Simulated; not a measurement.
Reactions of `OC[B](Cl)[GeH3]`.

Gas-phase electronic energies from the program, PBE0-D4/def2-TZVP geometries. CCSD(T)/CBS is the MP2 limit (def2-TZVPP, def2-QZVPP) plus CCSD(T) − MP2 in def2-TZVPP, frozen cores. This one scheme is used for every species, atoms too. Functionals use def2-TZVPP. B3LYP here is the variant with VWN-RPA as its local correlation; programs differ in this. Open shells (•) are unrestricted, without spin–orbit coupling. Spin–orbit coupling would lower the free atoms: a little for B, C, Cl, O; clearly for Ge. Bonds to Ge are less sure, by a few kJ/mol each and by 10 to 20 or more in all where they break to atoms, as the def2 sets lack core-valence functions. Scalar relativity is left out up to krypton. One conformer a species, not always the lowest.

```
                                                           reaction  B3LYP-D4 (eV)  PBE0-D4 (eV)  r2SCAN-D4 (eV)
                `OC[B](Cl)[GeH3]` + HCl → `Cl[B](Cl)[GeH3]` + CH₃OH          -0.88         -0.87           -0.89
                        `OC[B](Cl)[GeH3]` + NH₃ → `NB(Cl)CO` + GeH₄          -1.53         -1.47           -1.50
            `OC[B](Cl)[GeH3]` + `CBOC` → `C[B](Cl)[GeH3]` + `CBOCO`          -0.54         -0.56           -0.58
     `OC[B](Cl)[GeH3]` + `[OH][GeH3]` → `[GeH3][O][GeH3]` + `OCBCl`          -0.46         -0.36           -0.43
                `OC[B](Cl)[GeH3]` + `CBS` → `CB[S][GeH3]` + `OCBCl`          -0.56         -0.55           -0.55
               `OC[B](Cl)[GeH3]` + `NCS` → `SC[NH][GeH3]` + `OCBCl`          -0.27         -0.19           -0.24
`OC[B](Cl)[GeH3]` + `C=CB(Cl)Cl` → `Cl[B](Cl)[GeH3]` + `C=CB(Cl)CO`           0.03          0.03            0.03
                `OC[B](Cl)[GeH3]` → B• + C• + Cl• + Ge• + 6 H• + O•          38.05         38.27           38.48
                `OC[B](Cl)[GeH3]` + `NCS` → `NC[S][GeH3]` + `OCBCl`          -0.72         -0.70           -0.71
                            `OC[B](Cl)[GeH3]` + H₂ → `OCBCl` + GeH₄          -0.36         -0.33           -0.32
```

(1) Give the CCSD(T)/CBS values in the same order. (Best estimate.)

Largest T1 diagnostic: 0.014, for B•.

Answers

(1) The program gave: -0.87, -1.44, -0.56, -0.43, -0.54, -0.23, 0.02, 38.23, -0.68, -0.31 eV.

Wall times of runs on species here (2 to 12 atoms): PBE0-D4/def2-TZVPP single point (21 runs), 0.05 to 4.7 s each on 2 to 4 threads; r2SCAN-D4/def2-TZVPP single point (21 runs), 0.2 to 7 s each on 2 to 4 threads; CCSD(T)/def2-QZVPP single point (7 runs), 0.15 to 87 s each on 2 to 4 threads, plus one NVIDIA H100 GPU for one of the runs; PBE0-D4/def2-TZVP vibrational analysis (16 runs), 0.15 s to 2.5 min each on 2 to 4 threads. They ran on various AMD EPYC, Arm Neoverse and Intel Xeon processors (where recorded). Some hosts and some GPUs were shared, and the program was a development build.
